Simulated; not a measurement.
Isolated molecules relaxed with PBE0-D4/def2-TZVP; ΔE leaves out vibrations. CCSD(T)/CBS adds triple-zeta CCSD(T) − MP2 to the extrapolated MP2 energy (def2 sets, frozen cores). Functionals use def2-TZVPP. B3LYP here is the variant with VWN-RPA as its local correlation; programs differ in this. HSE06 is defined as in plane-wave codes. For Ge outer-core shells are correlated without core-valence functions, which leaves a few kJ/mol of doubt a bond. Scalar relativity is left out up to krypton.

Consider the substitution at a C–C bond: `CC(C)(C)C1C=CC=C1` + `C[NH][GeH3]` → `C[N]([GeH3])C(C)(C)C` + `C1=CCC=C1`.

Task: Is it downhill or uphill in electronic energy at CCSD(T)/CBS, and by how much? (An estimate is asked.)

Result: Computed: Uphill: ΔE = +5.9 kcal/mol.

Task: What do these levels give: r2SCAN-D4, PBE0-D4, B3LYP-D4, r2SCANh-D4, HSE06-D4, ωB97X-V, r2SCAN0, CAM-B3LYP, LC-ωPBE, HF/def2-SVP, CCSD(T)/def2-SVP, HF/def2-QZVPP? (An estimate is asked.)

Result: The calculation gave: r2SCAN-D4 5.5, PBE0-D4 5.7, B3LYP-D4 5.6, r2SCANh-D4 5.7, HSE06-D4 5.7, ωB97X-V 5.7, r2SCAN0 5.7, CAM-B3LYP 5.7, LC-ωPBE 5.8, HF/def2-SVP 6.4, CCSD(T)/def2-SVP 5.8, HF/def2-QZVPP 7.5 kcal/mol.

Largest T1 diagnostic among the species: 0.011.

Leaving LDA and LC-ωPBE aside and taking each functional with its dispersion term where it has one, the values, not all of them listed here, spread over 1.0 kcal/mol, from BLYP-D4 to B2PLYP. LDA lies −2.3 kcal/mol from PBE without D4.

Wall times of runs on species here (10 to 11 atoms): HSE06-D4/def2-TZVPP single point, 4.4 s; PBE0-D4/def2-TZVP vibrational analysis (2 runs), 2.8 to 4.1 min each. They ran on 2 threads (processor not recorded). The program was a development build.
